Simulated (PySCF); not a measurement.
A GIAO shielding run with PySCF (density fitting, scalar relativity only through the core potential, gas phase) on cis-RuCl2(CO)4 ([O+]#[C-]->[Ru]([Cl])([Cl])(<-[C-]#[O+])(<-[C-]#[O+])<-[C-]#[O+], C4Cl2O4Ru):

```
$ OMP_NUM_THREADS=1 python probes_run.py task.json out

{"job": {"kind": "nmr", "xc": "wB97X-D", "basis": {"default": "pcSseg-1", "Ru": "def2-TZVP"}, "pop": false}, "charge": 0, "multiplicity": 1}
Ru     0.114828    -0.009404     0.106557
Cl     0.114761    -0.012277     2.508167
C      0.217347    -0.007088    -1.795305
O      0.301137    -0.004893    -2.927937
Cl     2.515880    -0.034504     0.052308
C     -1.784313     0.010313     0.248009
O     -2.914899     0.023388     0.354288
C      0.318452     1.935861     0.292272
O      0.493901     3.038514     0.456716
C      0.282471    -1.959826     0.286657
O      0.438497    -3.065584     0.449148
```

Hardware: 1 thread of an Intel Xeon, shared host.

(1) How large is the calculation?

(2) How long does it take, and how much memory does it need?

(3) And these other runs on the same molecule and hardware: GIAO shielding at PBE0/pcSseg-1 (def2-TZVP on Ru)?

## Answers

(1) 106 electrons, 224 basis functions and 1257 auxiliary functions.

(2) 2.4 min of wall time, with 16 SCF cycles and 7 response iterations; peak memory 1.4 GiB. Times on a shared host scatter by some tens of per cent.

(3) PBE0/pcSseg-1 (def2-TZVP on Ru): 224 functions, 2.5 min.
